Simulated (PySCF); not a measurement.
C2H9AlN2 (SMILES C[NH][AlH][NH]C), singlet, at a GFN2-xTB geometry (such geometries of metal compounds can be far from the true shape); PBE/6-31G in PySCF.

Starting point, a job that works:

The PySCF input:
```python
from pyscf import gto, scf, dft

mol = gto.Mole()
mol.atom = '''
    Al   -0.44340797    0.10942224    0.55017789
    H    -1.21981461    0.16865819    1.86510454
    N     1.00895294   -0.93003426    0.45669878
    C     1.59152292   -1.76108932    1.50505744
    H     1.55473143   -1.00877404   -0.39681360
    H     2.61561955   -1.45330514    1.74188412
    H     1.60682627   -2.81859125    1.22040929
    H     0.98558734   -1.65733771    2.40559555
    N    -1.11560641    1.12218280   -0.75940387
    C    -0.76967368    1.41277924   -2.14442574
    H    -1.95239261    1.63983228   -0.49927984
    H    -0.56241060    2.47829705   -2.29331270
    H    -1.57307955    1.12173076   -2.83017378
    H     0.12471507    0.85182143   -2.41058066
'''
mol.basis = '6-31g'
mol.verbose = 4
mol.build()

mf = dft.RKS(mol)
mf.xc = 'pbe'
mf.kernel()
```

It converges to -433.12403 Eh.

Edit:
```diff
 mf = dft.RKS(mol)
-mf.xc = 'pbe'
+mf.xc = ',pbe'
 mf.kernel()
```

Task: What happens when this is run?

Result: A comma was put ahead of the name, which keeps the correlation part alone. The run ends without an error, but with the wrong result: -389.28585 Eh against -433.12403 Eh for the correct input (43.84 Eh). Signs: functional in use ,pbe in place of pbe.

Edit:
```diff
 mf = dft.RKS(mol)
-mf.xc = 'pbe'
+mf.xc = 'pbe,lyp'
 mf.kernel()
```

Task: What happens when this is run?

Result: The correlation part of another functional was typed. The run ends without an error, but with the wrong result: -433.17285 Eh against -433.12403 Eh for the correct input (-30.64 kcal/mol). Signs: functional in use pbe,lyp in place of pbe.
